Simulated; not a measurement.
Results at the PBE0-D4/def2-TZVP geometry: HOMO–LUMO gap (PBE/def2-TZVPP) 6.64 eV; HOMO energy (PBE/def2-TZVPP) -6.94 eV; LUMO energy (PBE0/def2-TZVPP) 0.60 eV.

Each molecule was computed in one conformer, which needn't be the lowest.

Question: Which molecule gave them?
A. `O[Si](O)(O)CF`
B. `O/[C]([GaH2])=N/[SiH3]`
C. `CBC([SiH3])Cl`
D. `O[SiH2]OC(O)F`

Answer: A. The others give `O[SiH2]OC(O)F`: 6.94, -7.42, 0.41; `CBC([SiH3])Cl`: 4.31, -6.57, -1.29; `O/[C]([GaH2])=N/[SiH3]`: 3.89, -5.98, -1.26.

Wall times of runs on species here: PBE0-D4/def2-TZVP relaxation (4 runs), 38 to 55 s each. They ran on 4 threads of Arm Neoverse V1 or Arm Neoverse V2. Shared hosts; development build.
